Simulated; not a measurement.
Consider the redistribution: `N[SiH2]OC[SiH3]` + `C=C[Si](N)(O)Cl` → `[SiH3]CO[SiH2]Cl` + `C=C[Si](N)(N)O`.

Computed with an electronic-structure code on PBE0-D4/def2-TZVP structures; ΔE is electronic, products minus reactants. CCSD(T)/CBS is the MP2 limit (def2-TZVPP, def2-QZVPP) plus CCSD(T) − MP2 in def2-TZVPP, frozen cores. DFT in def2-TZVPP. B3LYP here is the variant with VWN-RPA as its local correlation; programs differ in this. Each species was taken in one conformer, which may not be the lowest.

(1) Is it downhill or uphill in electronic energy at CCSD(T)/CBS, and by how much? (An estimate is asked.)

(2) What do these levels give: PBE0-D4, r2SCAN, B3LYP, HF/def2-TZVPP, SCS-MP2/def2-QZVPP, HF/CBS(def2)? (Best estimate.)

Largest T1 diagnostic among the species: 0.011.

## Answers

(1) The calculation gave: Downhill: ΔE = -1.2 kcal/mol.

(2) Computed: PBE0-D4 -0.7, r2SCAN -0.7, B3LYP -0.9, HF/def2-TZVPP -1.0, SCS-MP2/def2-QZVPP -1.1, HF/CBS(def2) -1.0 kcal/mol.

Wall-clock times of runs on species here: CCSD(T)/def2-TZVPP single point (4 runs), 5.5 s to 8.6 min each. They ran on 2 to 4 threads of various AMD EPYC and Arm Neoverse processors, plus one NVIDIA H100 GPU for 2 of the runs. Shared hosts and GPUs; development build.
